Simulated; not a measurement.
Values are calculated unless marked as measured or tabulated.
Species: Rf LXIII. Configuration: [Kr] 4d6 (the NIST ground configuration). Level of theory: Dirac Kohn-Sham, PBE, spin-unpolarised, spherical densities, point nucleus; open shells fill j = l - 1/2 first (a radial shooting solver on a logarithmic mesh with Libxc functionals).

Unscreened Slater integrals over Kohn-Sham orbitals (eV). Large and small components are both included.

integral,value
"F0(4d5/2,4d5/2)",92.272
"F2(4d5/2,4d5/2)",46.625
"F4(4d5/2,4d5/2)",31.784
"F0(4d5/2,4d3/2)",93.667
"F2(4d5/2,4d3/2)",47.125
"G2(4d5/2,4d3/2)",46.519
"G4(4d5/2,4d3/2)",31.740
"F0(4d5/2,4p3/2)",91.174
"F2(4d5/2,4p3/2)",46.057
"G1(4d5/2,4p3/2)",56.196
"G3(4d5/2,4p3/2)",36.263
"F0(4d5/2,4p1/2)",96.613
"G3(4d5/2,4p1/2)",37.944
"F0(4d3/2,4d3/2)",95.163
"F2(4d3/2,4d3/2)",47.807
"F0(4d3/2,4p3/2)",92.496
"F2(4d3/2,4p3/2)",46.368
"G1(4d3/2,4p3/2)",55.168
"G3(4d3/2,4p3/2)",35.796
"F0(4d3/2,4p1/2)",98.305
"G1(4d3/2,4p1/2)",62.301
"F0(4p3/2,4p3/2)",90.460
"F2(4p3/2,4p3/2)",46.430
"F0(4p3/2,4p1/2)",95.567
"G2(4p3/2,4p1/2)",44.068
"F0(4p1/2,4p1/2)",102.27

The calculation behind this took 0.1 s on one thread (processor not recorded).
